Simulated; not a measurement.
The astatine ion At47+, 38 electrons, occupied as [Kr] 4d2. All-electron calculation, scalar-relativistic Kohn-Sham, r2SCAN, spin-polarised, spherical densities, finite nucleus; open shells are filled with parallel spins first (spin-orbit coupling, left out, can overturn this in heavy ions); meta-GGA in the generalised Kohn-Sham scheme; Fermi nuclear charge, rms radius 5.5391 fm. Program: a radial shooting solver on a logarithmic mesh with Libxc functionals.

Unscreened Slater integrals over Kohn-Sham orbitals (cm^-1). They are taken over the spin-up orbitals. Empty in this configuration: 5s.

\begin{tabular}{lr}
integral & value \\ \hline
F0(4d,4d) & 576660 \\
F2(4d,4d) & 293680 \\
F4(4d,4d) & 200510 \\
F0(4d,4p) & 573440 \\
F2(4d,4p) & 293250 \\
G1(4d,4p) & 362700 \\
G3(4d,4p) & 233330 \\
F0(4d,4s) & 583980 \\
G2(4d,4s) & 290900 \\
F0(4d,3d) & 736670 \\
F2(4d,3d) & 221690 \\
F4(4d,3d) & 112160 \\
G0(4d,3d) & 69859 \\
G2(4d,3d) & 90046 \\
G4(4d,3d) & 71300 \\
F0(4d,5s) & 409910 \\
G2(4d,5s) & 46955 \\
F0(4p,4p) & 572060 \\
F2(4p,4p) & 297510 \\
F0(4p,4s) & 582160 \\
G1(4p,4s) & 391850 \\
F0(4p,3d) & 724130 \\
F2(4p,3d) & 209860 \\
G1(4p,3d) & 67622 \\
G3(4p,3d) & 68694 \\
F0(4p,5s) & 409180 \\
G1(4p,5s) & 42759 \\
F0(4s,4s) & 593330 \\
F0(4s,3d) & 742600 \\
G2(4s,3d) & 71243 \\
F0(4s,5s) & 412570 \\
G0(4s,5s) & 31729 \\
F0(3d,3d) & 1325000 \\
F2(3d,3d) & 678760 \\
F4(3d,3d) & 437580 \\
F0(3d,5s) & 468550 \\
G2(3d,5s) & 24477 \\
F0(5s,5s) & 346460 \\
\end{tabular}

Derived for the open shells (J is the average intra-shell exchange parameter used in DFT+U). 4d: Racah B = F2/49 - 5 F4/441 = 3720 cm^-1, C = 35 F4/441 = 15910 cm^-1, C/B = 4.28, F4/F2 = 0.683, J = (F2 + F4)/14 = 35300 cm^-1.

The run behind this needed 0.15 s on one thread (processor not recorded).
